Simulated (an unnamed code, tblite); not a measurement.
Spin states of Cr(C6H5SMe)(CO)3 (C10H8CrO3S), formally d⁶, each relaxed with PBE-D4/def2-SVP in the unnamed code. Electronic energies in the gas phase.

The xTB rows come from tblite. Correlated methods freeze 23 core orbitals; core or outer-core shells of Cr are correlated, in sets that lack core-valence functions. Single mean-field runs in def2-TZVP are fitted with def2-universal-jkfit.

Singlet geometry:

Cartesian coordinates in Å:
```
Cr 0.336 -0.817 0.565
C -0.777 1.020 -0.098
S -0.349 2.735 -0.131
C 0.792 2.850 -1.538
C -1.336 0.532 1.127
C -1.752 -0.824 1.224
C -1.641 -1.708 0.115
C -1.034 -1.229 -1.078
C -0.620 0.129 -1.204
H 1.155 3.895 -1.533
H 0.288 2.658 -2.505
H 1.657 2.172 -1.400
H -1.398 1.196 1.999
H -2.144 -1.196 2.182
H -1.938 -2.761 0.206
H -0.872 -1.915 -1.922
H -0.151 0.466 -2.135
C 1.466 -2.013 -0.228
O 2.180 -2.782 -0.745
C 0.729 -1.609 2.167
O 0.968 -2.117 3.191
C 1.767 0.295 0.806
O 2.672 1.024 0.936
```

Triplet geometry:

```xyz
23

Cr   -0.482   -0.412   -1.452
C     0.234    0.908    0.922
S    -0.553    1.477    2.377
C    -0.048    0.257    3.621
C    -0.200    1.539   -0.317
C     0.603    1.434   -1.501
C     1.534    0.363   -1.582
C     1.630   -0.527   -0.468
C     1.141   -0.145    0.834
H    -0.565    0.548    4.555
H     1.046    0.280    3.796
H    -0.371   -0.762    3.328
H    -0.992    2.301   -0.270
H     0.469    2.140   -2.334
H     2.127    0.190   -2.491
H     2.270   -1.417   -0.550
H     1.436   -0.735    1.712
C    -0.256   -2.070   -2.256
O    -0.083   -3.134   -2.704
C    -1.947    0.180   -2.436
O    -2.886    0.578   -3.003
C    -1.670   -1.238   -0.245
O    -2.436   -1.754    0.464
```

Run but left out: HF/def2-TZVP, MP2/def2-TZVP (singlet: restricted singlet, unstable towards broken spin symmetry); PBE-QIDH/def2-TZVP (singlet: restricted singlet, unstable in another Hartree–Fock run and untested here).

Only these spin states were relaxed. A quintet, which d6 allows, wasn't run and may lie lower. The triplet has other bonds than the singlet, so the gap mixes isomer and spin.

```tsv
level	triplet − singlet (kJ/mol)	lowest of these	remarks
GFN1-xTB	174.4	singlet	–
GFN2-xTB	162.2	singlet	–
LDA (SPW92)/def2-TZVP	224.4	singlet	restricted SCF unstable in HF (singlet)
PBE-D4/def2-TZVP	183.9	singlet	–
r2SCAN-D4/def2-TZVP	177.4	singlet	restricted SCF unstable in HF (singlet)
r2SCANh-D4/def2-TZVP	172.3	singlet	restricted SCF unstable in HF (singlet)
PBE0-D4/def2-TZVP	171.8	singlet	restricted SCF unstable in HF (singlet)
RPA@PBE/def2-TZVP	181.7	singlet	–
```

```
  state  donor atoms  mean metal–ligand distance (Å)  range (Å)  Mulliken spin on the metal (PBE0)
singlet            9                           2.084  1.83–2.25                                  0
triplet            7                           2.074  1.86–2.33                               1.64
```

⟨S²⟩ at PBE0-D4/def2-TZVP: singlet 0.00 (pure 0.00), triplet 2.05 (pure 2.00).

Change of the triplet − singlet gap on mixing in exact exchange, in kJ/mol: PBE to PBE0 (25 % exact exchange) -12.1; r2SCAN to r2SCANh (10 % exact exchange) -5.1.

The xTB methods have no spin-polarisation term.

Time and hardware: 18 timed runs behind this (inputs of 23 atoms), on 1 to 2 threads of AMD EPYC 7R13, plus one NVIDIA H100 GPU for 14 of the runs. Among them: PBE0-D4/def2-TZVP single point in the unnamed code (2 runs), 2.5 to 4.3 s each on one NVIDIA H100 GPU, with 2 threads; PBE-D4/def2-TZVP single point in the unnamed code (2 runs), 3.1 to 6 s each on one NVIDIA H100 GPU, with 2 threads; r2SCAN-D4/def2-TZVP single point in the unnamed code (2 runs), 4.1 to 8.5 s each on one NVIDIA H100 GPU, with 2 threads; r2SCANh-D4/def2-TZVP single point in the unnamed code (2 runs), 4.4 to 11 s each on one NVIDIA H100 GPU, with 2 threads; PBE-D4/def2-SVP relaxation in the unnamed code (2 runs), 38 to 57 s each on one NVIDIA H100 GPU, with 2 threads. The times give a sense of scale, and aren't a controlled comparison. The hosts and some GPUs were shared with other jobs. The unnamed code was a development build.
